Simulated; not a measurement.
A set of 12 reactions (ligand exchange), with CCSD(T)/CBS values in kJ/mol:

```tsv
reaction	ΔE
`Cl[SiH2][NH][GeH2][Cl]` + `NC[SiH3]` → `[SiH3]CN[SiH2]Cl` + `[NH2][GeH2][Cl]`	2.7
`[SiH3]C=[Se]` + `CN[SiH2]Cl` → `CN([SiH3])[SiH2]Cl` + `C=[Se]`	-49.8
`[SiH3][SiH]1CBC1` + `C[SiH2]N` → `C[SiH2]N[SiH3]` + `B1C[SiH2]C1`	-52.5
`C=C[SiH2][SiH2]F` + HCl → `C=C[SiH2]Cl` + `F[SiH3]`	-108.0
`O[SiH](F)O[SiH2]F` + `O[SiH2]O` → `O[SiH2]O[SiH2]F` + `O[SiH](O)F`	-0.3
`C[O][Al]([OH])[SiH3]` + CH₃SH → `C[S][Al]([OH])[SiH3]` + CH₃OH	25.8
`[SiH3][SiH2]CS` + `C[O][SnH]([OH])[Cl]` → `C[O][SnH]([Cl])[O][SiH3]` + `[SiH3]CS`	-106.4
`C[SiH2]N` + H₂Te → `C[SiH2][TeH]` + NH₃	-21.1
`[SiH3][CH2][AlH][Cl]` + `[SiH3]S` → `[SiH3][CH2][AlH][S][SiH3]` + HCl	40.9
`C=CN([SiH2]Cl)[SiH2]Cl` + `F[SiH](F)S` → `F[SiH](F)S[SiH2]Cl` + `C=CN[SiH2]Cl`	-6.0
`C=C[SiH2][SiH2]F` + `O[SiH2]F` → `F[SiH2]O[SiH2]F` + `C=C[SiH3]`	-137.5
`P[SiH2]Cl` + `CC(N)=O` → `CC(=O)N[SiH2]Cl` + PH₃	-45.7
```

Computed with an electronic-structure code on PBE0-D4/def2-TZVP structures; ΔE is electronic, products minus reactants. CCSD(T)/CBS adds triple-zeta CCSD(T) − MP2 to the extrapolated MP2 energy (def2 sets, frozen cores). This one scheme is used for every species. DFT in def2-TZVPP. B3LYP here is the variant with VWN-RPA as its local correlation; programs differ in this. def2 core potentials past Kr. For Ge, Se, Sn, Te outer-core shells are correlated without core-valence functions, which leaves a few kJ/mol of doubt a bond. Scalar relativity is left out up to krypton. One conformer a species, not always the lowest.

(1) Give the mean, mean absolute and largest difference (level minus CCSD(T)/CBS, kJ/mol) for: PBE-D4, r2SCAN-D4, B3LYP-D4, ωB97M-V, B2PLYP, PBE, r2SCAN, B3LYP, MP2/def2-TZVPP, CCSD/def2-TZVPP, HF/def2-QZVPP, SCS-MP2/def2-QZVPP, MP2/CBS(def2), CCSD/CBS(def2). (Best estimate.)

The largest T1 diagnostic in the set is 0.015, for `C=[Se]` (customary mark 0.02).

CCSD(T)/CBS is a level of theory with its own doubt, and the functionals carry their triple-zeta basis error, so these figures describe this set and don't rank the functionals.

## Answers

(1) Computed: 
```
             level  mean  mean absolute  largest
            PBE-D4   7.6           13.6     30.0
         r2SCAN-D4   2.6            4.9     10.2
          B3LYP-D4   1.9            3.0      5.7
           ωB97M-V  -0.1            2.5      7.7
            B2PLYP   1.1            4.1      9.0
               PBE   8.9           14.0     32.5
            r2SCAN   3.0            5.5    -11.3
             B3LYP   3.9            6.4     14.5
    MP2/def2-TZVPP  -2.5            3.4     -8.7
   CCSD/def2-TZVPP   0.7            3.5      9.3
     HF/def2-QZVPP  -4.3           14.2    -30.7
SCS-MP2/def2-QZVPP  -3.0            5.3    -12.0
     MP2/CBS(def2)  -3.5            3.5    -11.2
    CCSD/CBS(def2)  -0.2            2.0     -4.0
```

Wall times of runs on species here (2 to 14 atoms): PBE-D4/def2-TZVPP single point (45 runs), 0.25 to 7 s each on 2 to 4 threads, plus one NVIDIA H100 GPU for 4 of the runs; B3LYP-D4/def2-TZVPP single point (45 runs), 0.25 to 12 s each on 2 to 4 threads, plus one NVIDIA H100 GPU for 4 of the runs; MP2/def2-QZVPP single point (36 runs), 4.9 to 54 s each on 2 to 4 threads, plus one NVIDIA H100 GPU for 5 of the runs; PBE0-D4/def2-TZVP vibrational analysis (37 runs), 1.5 s to 5.4 min each on 2 to 4 threads, plus one NVIDIA H100 GPU for one of the runs. They ran on various AMD EPYC, Arm Neoverse and Intel Xeon processors (where recorded). Some hosts and some GPUs were shared, and the program was a development build.
